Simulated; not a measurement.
At5+, configuration [Hg]. Calculated with a radial shooting solver on a logarithmic mesh with Libxc functionals: scalar-relativistic Kohn-Sham, PBE, spin-polarised, spherical densities, finite nucleus; Fermi nuclear charge, rms radius 5.5391 fm.

Normalised radial functions P(r) = r R(r), r in bohr:

```
   r/bohr * 6s (the largest magnitude, 0.885, reaches the edge; | marks zero)
0.0007885                             |*
  0.00106                             | *
 0.001414                             | *
 0.001886                             | *
 0.002515                             |  *
 0.003382                             |  *
 0.004511                             |  *
 0.006016                             |  *
 0.008088                             |  *
  0.01079                             | *
  0.01439                             |*
  0.01919                            *|
   0.0258                          *  |
  0.03441                        *    |
   0.0459                        *    |
  0.06171                           * |
   0.0823                             |  *
   0.1098                             |      *
   0.1464                             |     *
   0.1968                           * |
   0.2625                   *         |
   0.3502                      *      |
   0.4708                             |      *
   0.6279                             |              *
   0.8375                             |     *
    1.117                *            |
    1.502  *                          |
    2.003     *                       |
    2.672                *            |
    3.592                         *   |
    4.791                             *
```

6s: eigenvalue -68.898 eV, 5 radial nodes at r = 0.0176, 0.0714, 0.184, 0.410, 0.925 bohr, <r> = 1.77 bohr, 90 % of the charge inside 2.51 bohr.

Cost: the run behind this needed 0.27 s on one thread (processor not recorded).
